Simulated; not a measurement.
The numbers below are computed, except where a source is named.
The xenon ion Xe3+, 51 electrons, occupied as [Kr] 4d10 5s2 5p3.

Code: a radial shooting solver on a logarithmic mesh with Libxc functionals. Model: Dirac Kohn-Sham, PBEsol, spin-unpolarised, spherical densities, point nucleus; open shells are shared between the two j in proportion to 2j + 1; speed of light set to 171.295 atomic units (1.25 times the physical value, a model run).

Energy parts (eV):
| part | energy |
|---|---|
| total | -200361.334 |
| kinetic | 207954.880 |
| electron-nucleus | -481000.988 |
| Hartree | 77605.184 |
| exchange-correlation | -4920.410 |

Orbitals (lengths in bohr, moments of r in powers of bohr; <r^-3> diverges for s and p1/2; r(max) is where P^2 peaks):
| orbital | occ. | eigenvalue (eV) | <r^4> | r(max) | <r^-3> | <1/r> |
|---|---|---|---|---|---|---|
| 1s1/2 | 2 | -33825.62 | 2.580e-06 | 0.01771 | - | 56.29 |
| 2s1/2 | 2 | -5241.474 | 0.0004431 | 0.09926 | - | 13.08 |
| 2p1/2 | 2 | -4930.142 | 0.0002841 | 0.07661 | - | 13.07 |
| 2p3/2 | 4 | -4729.922 | 0.0003197 | 0.07968 | 5428 | 12.41 |
| 3s1/2 | 2 | -1098.102 | 0.01866 | 0.2841 | - | 4.716 |
| 3p1/2 | 2 | -967.7858 | 0.01773 | 0.2706 | - | 4.635 |
| 3p3/2 | 4 | -929.8730 | 0.01941 | 0.2774 | 1044 | 4.471 |
| 3d3/2 | 4 | -695.5091 | 0.01556 | 0.2250 | 169.0 | 4.334 |
| 3d5/2 | 6 | -687.1698 | 0.01602 | 0.2270 | 160.5 | 4.289 |
| 4s1/2 | 2 | -224.8056 | 0.5237 | 0.6712 | - | 1.925 |
| 4p1/2 | 2 | -178.5950 | 0.6439 | 0.6872 | - | 1.820 |
| 4p3/2 | 4 | -171.0021 | 0.7054 | 0.7025 | 209.5 | 1.766 |
| 4d3/2 | 4 | -94.4646 | 1.282 | 0.7437 | 26.53 | 1.530 |
| 4d5/2 | 6 | -93.1782 | 1.322 | 0.7490 | 25.05 | 1.516 |
| 5s1/2 | 2 | -49.4448 | 17.80 | 1.605 | - | 0.7405 |
| 5p1/2 | 1 | -37.6446 | 28.88 | 1.776 | - | 0.6541 |
| 5p3/2 | 2 | -36.5825 | 31.38 | 1.816 | 29.37 | 0.6381 |

The highest occupied level is 5p3/2 at -36.582 eV. The density falls to 0.001 e/bohr^3 at r = 3.65 bohr.

Run time: the calculation behind this needed 0.14 s (wall time) on one thread of Arm Neoverse V2. The host was shared, so the time is rough.
